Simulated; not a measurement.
Species: Np2+. Configuration: [Rn] 5f5.

Method: scalar-relativistic Kohn-Sham, PW91, spin-polarised, spherical densities, finite nucleus; open shells are filled with parallel spins first (spin-orbit coupling, left out, can overturn this in heavy ions); Fermi nuclear charge, rms radius 5.7436 fm; computed with a radial shooting solver on a logarithmic mesh with Libxc functionals.

Energy parts (hartree):
part                       energy
total                 -28750.0918
kinetic                33917.2400
electron-nucleus      -72837.3597
Hartree                10653.3096
exchange-correlation    -483.2817

Orbitals (lengths in bohr, moments of r in powers of bohr; r(max) is where P^2 peaks):
orbital  occ.  eigenvalue (hartree)    r(max)
1s down     1             -4374.708  0.007973
1s up       1             -4374.708  0.007973
2s up       1             -821.7542   0.04752
2s down     1             -821.7539   0.04752
2p up       3             -680.7274   0.04071
2p down     3             -680.7271   0.04071
3s up       1             -208.5011    0.1346
3s down     1             -208.4852    0.1346
3p up       3             -169.4338    0.1375
3p down     3             -169.4173    0.1375
3d up       5             -135.9695    0.1125
3d down     5             -135.9567    0.1125
4s up       1             -53.73683    0.2994
4s down     1             -53.72631    0.2994
4p up       3             -40.97186    0.3205
4p down     3             -40.96308    0.3205
4d up       5             -28.27836    0.3234
4d down     5             -28.26878    0.3235
4f up       7             -14.89640    0.2804
4f down     7             -14.88109    0.2804
5s up       1             -12.29179    0.6210
5s down     1             -12.23864    0.6203
5p up       3              -8.33249    0.6907
5p down     3              -8.26115    0.6895
5d up       5              -4.20747    0.7805
5d down     5              -4.11692    0.7781
6s up       1              -2.25077     1.324
6s down     1              -2.15217     1.327
6p up       3              -1.31563     1.589
6p down     3              -1.23705     1.601
5f up       5              -0.56269     1.033
5f down     0              -0.46911     1.031

The highest occupied level is 5f up at -15.312 eV. Spin moment in Bohr magnetons: 5. The spin density at the nucleus is -17.66 e/bohr^3 (1s 0.04, 2s -1.31, 3s -10.31, 4s 9.95, 5s -46.09, 6s 30.06). Summed over all electrons, <r^2> = 57.44 bohr^2, which gives a Langevin (diamagnetic) susceptibility term of -45.5 x 10^-6 cm^3/mol. For comparison, the ionisation energy in NIST's Atomic Spectra Database is 19.7 eV (semi-empirical). In exact Kohn-Sham theory the highest level is minus the ionisation energy, but local and semilocal functionals leave it too shallow, through self-interaction and a potential that decays too fast; potentials with the right tail come closer. The density falls to 0.001 e/bohr^3 at r = 3.78 bohr.

The calculation behind this needed 0.43 s of wall time on one thread (processor not recorded).
